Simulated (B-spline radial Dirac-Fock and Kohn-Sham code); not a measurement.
## X-ray lines that fill the K vacancy in At²⁺

System: At²⁺ in the configuration [Xe] 4f14 5d10 6s2 6p3.

Input of the calculation (task.json; shells as n, l, electrons):

```json
{"items": [{
  "Z": 85,
  "q": 2,
  "cfg": [[1, 0, 2], [2, 0, 2], [2, 1, 6], [3, 0, 2], [3, 1, 6], [3, 2, 10], [4, 0, 2], [4, 1, 6], [4, 2, 10], [4, 3, 14], [5, 0, 2], [5, 1, 6], [5, 2, 10], [6, 0, 2], [6, 1, 3]],
  "A": 210,
  "rrms": 5.5391,
  "do": ["binding", "quiet", "decay"],
  "holes": ["K", "L1", "L2", "L3", "M1", "M2", "M3", "M4", "M5", "N1", "N2", "N3", "N4", "N5", "N6", "N7"]
}]}
```

Run with: `python xray_run.py task.json out`

These are calculated numbers from an atomic code on a B-spline grid; the model is independent-particle radiative and Coulomb Auger rates from relativistic LDA hole-state orbitals, with Dirac-Fock energies.

```csv
line,multipole,energy (eV),rate (s⁻¹),share (%)
K-L1,M1,78231.5,6.42e+13,0.0641
Kα2 (K-L2),E1,78942.4,2.95e+16,29.5
Kα1 (K-L3),E1,81512.3,4.90e+16,49.0
K-M1,M1,91399.7,2.03e+13,0.0203
Kβ3 (K-M2),E1,91718.3,5.45e+15,5.44
Kβ1 (K-M3),E1,92303.4,1.07e+16,10.7
Kβ5'' (K-M4),E2,92816.1,1.63e+14,0.163
Kβ5' (K-M5),E2,92937.1,1.94e+14,0.194
Kβ2'' (K-N2),E1,94814.0,1.32e+15,1.32
Kβ2' (K-N3),E1,94961.2,2.63e+15,2.63
K-N4,E2,95188.2,4.48e+13,0.0448
K-N5,E2,95215.6,5.34e+13,0.0533
K-O2,E1,–,2.79e+14,0.279
K-O3,E1,95602.4,5.48e+14,0.547
K-P2,E1,95717.9,2.09e+13,0.0209
K-P3,E1,95721.8,4.05e+13,0.0405
```

The listed lines hold 100.0 % of the radiative rate. A dash stands for an energy that rests on an unreliable hole state. The radiative width is 65.9 eV in the length form and 67.4 eV in the velocity form; the two differ because the transition energies are not eigenvalue differences of the potential that gave the orbitals. Kα2/Kα1 is 0.603 and Kβ/Kα is 0.273.
